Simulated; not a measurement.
Problem. The californium ion Cf+, configuration [Rn] 5f8 6d2 7s1 (not the ground configuration). All-electron calculation, scalar-relativistic Kohn-Sham, LDA (Slater exchange, Perdew-Wang correlation), spin-unpolarised, spherical densities, finite nucleus; Fermi nuclear charge, rms radius 5.84 fm (estimated from 0.836 A^(1/3) + 0.57 fm). Program: a radial shooting solver on a logarithmic mesh with Libxc functionals. Some entries of the table are withheld. Estimate them.

orbital  occ.  eigenvalue (eV)  r(max) (bohr)  <1/r> (bohr^-1)
1s          2        -135405.5       0.007219            137.9
2s          2        -25967.72        0.04373              (1)
2p          6        -21081.00        0.03807            26.20
3s          2        -6700.528         0.1243            11.93
3p          6        -5363.625         0.1287            10.16
3d         10        -4310.894         0.1055            9.354
4s          2        -1780.414         0.2759            5.228
4p          6        -1344.630         0.2979            4.518
4d         10        -944.1871         0.3004            4.079
4f         14        -533.8250         0.2574              (2)
5s          2        -419.4803         0.5631            2.414
5p          6        -279.9141         0.6290            2.061
5d         10        -143.7168         0.7026              (3)
6s          2         -70.4478          1.174            1.041
6p          6         -36.6475          1.412           0.8143
5f          8         -19.3911         0.8582            1.201
7s          1         -11.1163          2.916           0.3777
6d          2          -9.1781          2.042           0.4919

Solution. 
(1) 2s <1/r> (bohr^-1): 32.56
(2) 4f <1/r> (bohr^-1): 3.742
(3) 5d <1/r> (bohr^-1): 1.732

The calculation behind this took 0.25 s on one thread (processor not recorded).
